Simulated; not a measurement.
`C[SiH2][O][GeH2][CH3]` + CH₃SH → `C[S][GeH2][CH3]` + `C[SiH2]O`  (ligand exchange at a Ge–O bond)

Gas-phase electronic energies from the program, PBE0-D4/def2-TZVP geometries. CCSD(T)/CBS is the MP2 limit (def2-TZVPP, def2-QZVPP) plus CCSD(T) − MP2 in def2-TZVPP, frozen cores. This one scheme is used for every species. DFT in def2-TZVPP. B3LYP here is the variant with VWN-RPA as its local correlation; programs differ in this. For Ge outer-core shells are correlated without core-valence functions, which leaves a few kJ/mol of doubt a bond. Scalar relativity is left out up to krypton. One conformer a species, not always the lowest.

| species | B3LYP-D4 energy (Eh) |
| --- | --- |
| `C[SiH2][O][GeH2][CH3]` | -2524.20147 |
| CH₃SH | -438.75655 |
| `C[S][GeH2][CH3]` | -2556.37649 |
| `C[SiH2]O` | -406.58189 |

Task: Work out ΔE.

Result: ΔE = (-2556.37649) + (-406.58189) − (-2524.20147) − (-438.75655) = -0.00036 Eh = -0.9 kJ/mol. CCSD(T)/CBS gives -3.0 kJ/mol.

Largest T1 diagnostic among the species: 0.011.

In def2-TZVPP, CCSD(T) changes the Hartree–Fock value by −11.6 kJ/mol (the triples alone add −2.2 kJ/mol) and MP2 changes it by −15.9 kJ/mol.

Wall times of runs on species here: PBE0-D4/def2-TZVP vibrational analysis (3 runs), 7.5 s to 2.1 min each. They ran on 2 to 4 threads of AMD EPYC 9R45 or Intel Xeon 6975P-C (where recorded). Some shared hosts; development build.
